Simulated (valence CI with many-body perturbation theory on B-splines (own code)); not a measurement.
**Level structure of Bh XXVI**

Calculated by relativistic CI+MBPT: four valence electrons over a frozen Dirac-Fock core [Xe] 4f14 5d10, a basis of 7 s, 7 p, 7 d, 7 f, 4 g, 2 h functions for each j, with the one-electron correlation potential Σ1, the two-electron term Σ2, the three-electron term Σ3, Breit, model QED; selected CI, second order for the rest, scaled by the run's own slope (own B-spline code, finite nucleus).

No measured spectrum was set against this ion. As an estimate, terms of the open shell hold to a few per cent of their energy, and close levels can change places; configurations with another count of f electrons can be misplaced by thousands of cm⁻¹. The start configuration was taken from a lighter ion of the sequence.

Levels 1 to 45 of 193, with energies above the lowest level, (5f5/2^2 6s^2) J=4. "Leading %" is the weight of the configuration and term that name the level; weights of strongly mixed levels are sums over their largest components and can fall short. In the jj column 3d3/2^4 stands for four electrons in 3d with j = 3/2. Lifetimes count E1, E2, E3, M1 and M2 decay at the calculated energies, and are blank where another channel may lead or the interval is too uncertain; long ones can be off by a factor of two.

| No. | Configuration | Term | J | E (eV) | Leading % | Lifetime | g | Leading jj |
| --- | --- | --- | --- | --- | --- | --- | --- | --- |
| 1 | 5f2.6s2 | 3H | 4 | 0.000 | 80 |  | 0.839 | 5f5/2^2 6s^2 (98 %) |
| 2 | 5f3.6s | 5I° | 4 | 1.561 | 71 | 7.90 ms | 0.664 | 5f5/2^3 6s (92 %) |
| 3 | 5f2.6s2 | 3F | 2 | 1.677 | 71 | 598 s | 0.771 | 5f5/2^2 6s^2 (95 %) |
| 4 | 5f3.6s | 5I° | 5 | 2.941 | 43 | 4.01 ms | 0.942 | 5f5/2^3 6s (88 %) |
| 5 | 5f3.6s | 5F° | 1 | 4.798 | 49 | 118 μs | 0.351 | 5f5/2^3 6s (90 %) |
| 6 | 5f3.6s | 5F° | 2 | 5.383 | 29 | 107 μs | 1.158 | 5f5/2^3 6s (90 %) |
| 7 | 5f2.6s2 | 3H | 5 | 5.693 | 98 | 392 μs | 1.031 | 5f5/2 5f7/2 6s^2 (98 %) |
| 8 | 5f2.6s2 | 3P | 0 | 6.259 | 76 | 10.3 ms |  | 5f5/2^2 6s^2 (92 %) |
| 9 | 5f3.6s | 5G° | 2 | 6.522 | 59 | 3.69 ms | 0.536 | 5f5/2^3 6s (87 %) |
| 10 | 5f2.6s2 | 1G | 4 | 6.674 | 43 | 202 μs | 1.068 | 5f5/2 5f7/2 6s^2 (98 %) |
| 11 | 5f2.6s2 | 3F | 3 | 6.683 | 98 | 667 μs | 1.081 | 5f5/2 5f7/2 6s^2 (98 %) |
| 12 | 5f3.6s | 5I° | 6 | 7.193 | 78 | 564 μs | 1.070 | 5f5/2^2 5f7/2 6s (92 %) |
| 13 | 5f3.6s | 5G° | 3 | 7.329 | 32 | 158 μs | 1.051 | 5f5/2^3 6s (82 %) |
| 14 | 5f3.6s | 5I° | 5 | 7.659 | 48 | 444 μs | 0.952 | 5f5/2^2 5f7/2 6s (85 %) |
| 15 | 5f2.6s2 | 3H | 6 | 8.766 | 50 | 1.40 ms | 1.083 | 5f5/2 5f7/2 6s^2 (83 %) |
| 16 | 5f4 | 5I | 4 | 8.885 | 51 | 257 μs | 0.735 | 5f5/2^4 (87 %) |
| 17 | 5f3.6s | 3G° | 4 | 8.935 | 33 | 83.6 μs | 0.973 | 5f5/2^2 5f7/2 6s (92 %) |
| 18 | 5f2.6s2 | 3P | 2 | 9.096 | 47 | 245 μs | 1.168 | 5f5/2 5f7/2 6s^2 (93 %) |
| 19 | 5f3.6s | 5F° | 2 | 9.235 | 38 | 131 μs | 1.381 | 5f5/2^2 5f7/2 6s (94 %) |
| 20 | 5f3.6s | 5F° | 3 | 9.352 | 51 | 92.6 μs | 1.098 | 5f5/2^2 5f7/2 6s (96 %) |
| 21 | 5f3.6s | 3I° | 5 | 9.590 | 43 | 149 μs | 1.062 | 5f5/2^2 5f7/2 6s (99 %) |
| 22 | 5f3.6s | 5I° | 7 | 9.615 | 57 | 3.47 ms | 1.115 | 5f5/2^2 5f7/2 6s (75 %) |
| 23 | 5f2.6s2 | 3P | 1 | 10.269 | 98 | 94.9 μs | 1.499 | 5f5/2 5f7/2 6s^2 (98 %) |
| 24 | 5f3.6s | 5F° | 1 | 10.603 | 30 | 19.5 μs | 1.015 | 5f5/2^2 5f7/2 6s (91 %) |
| 25 | 5f3.6s | 3K° | 6 | 10.622 | 57 | 340 μs | 0.935 | 5f5/2^2 5f7/2 6s (96 %) |
| 26 | 5f3.6s | 5F° | 4 | 10.660 | 43 | 33.4 μs | 1.155 | 5f5/2^2 5f7/2 6s (85 %) |
| 27 | 5f3.6s | 3F° | 2 | 10.814 | 27 | 16.1 μs | 1.122 | 5f5/2^2 5f7/2 6s (87 %) |
| 28 | 5f3.6s | 3G° | 3 | 11.098 | 44 | 97.5 μs | 1.010 | 5f5/2^2 5f7/2 6s (89 %) |
| 29 | 5f3.6s | 5G° | 4 | 11.105 | 58 | 112 μs | 1.103 | 5f5/2^2 5f7/2 6s (90 %) |
| 30 | 5f4 | 3F | 2 | 11.220 | 35 | 10.3 μs | 0.863 | 5f5/2^4 (95 %) |
| 31 | 5f3.6s | 3K° | 8 | 11.258 | 43 | 19.3 ms | 1.136 | 5f5/2^2 5f7/2 6s (76 %) |
| 32 | 5f3.6s | 5D° | 0 | 11.683 | 68 | 945 μs |  | 5f5/2^2 5f7/2 6s (100 %) |
| 33 | 5f3.6s | 5G° | 3 | 11.790 | 22 | 29.1 μs | 1.067 | 5f5/2^2 5f7/2 6s (88 %) |
| 34 | 5f3.6s | 5D° | 2 | 12.227 | 45 | 47.6 μs | 1.145 | 5f5/2^2 5f7/2 6s (98 %) |
| 35 | 5f3.6s | 3L° | 7 | 12.252 | 50 | 1.64 ms | 0.959 | 5f5/2^2 5f7/2 6s (95 %) |
| 36 | 5f3.6s | 5D° | 1 | 12.445 | 42 | 68.4 μs | 1.310 | 5f5/2^2 5f7/2 6s (98 %) |
| 37 | 5f3.6s | 3H° | 5 | 12.492 | 29 | 12.7 μs | 1.133 | 5f5/2^2 5f7/2 6s (78 %) |
| 38 | 5f3.6s | 3H° | 6 | 12.513 | 40 | 30.2 μs | 1.152 | 5f5/2^2 5f7/2 6s (86 %) |
| 39 | 5f2.6s2 | 3F | 4 | 12.823 | 57 | 163 μs | 1.136 | 5f7/2^2 6s^2 (98 %) |
| 40 | 5f2.6s2 | 1I | 6 | 12.972 | 50 | 203 μs | 1.079 | 5f7/2^2 6s^2 (83 %) |
| 41 | 5f3.6s | 3G° | 3 | 13.071 | 50 | 22.4 μs | 1.031 | 5f5/2^2 5f7/2 6s (96 %) |
| 42 | 5f4 | 5I | 5 | 13.127 | 76 | 256 μs | 0.933 | 5f5/2^3 5f7/2 (92 %) |
| 43 | 5f3.6s | 3I° | 5 | 13.581 | 38 | 17.7 μs | 1.035 | 5f5/2^2 5f7/2 6s (80 %) |
| 44 | 5f3.6s | 3D° | 1 | 13.616 | 60 | 2.95 μs | 0.802 | 5f5/2^2 5f7/2 6s (88 %) |
| 45 | 5f3.6s | 3D° | 2 | 13.712 | 32 | 29.8 μs | 1.014 | 5f5/2^2 5f7/2 6s (76 %) |

Where two levels of one J and parity lie close, their mixing, g and order are uncertain.

The ionisation energy to 5f2.6s 4H_7/2 of the next ion comes out as 623.24 eV. All 193 levels together are meant to be complete up to 37.437 eV.

The calculation behind this took 8.8 min of wall time on one thread of Intel Xeon at 2.3 GHz. The host was shared with other jobs.
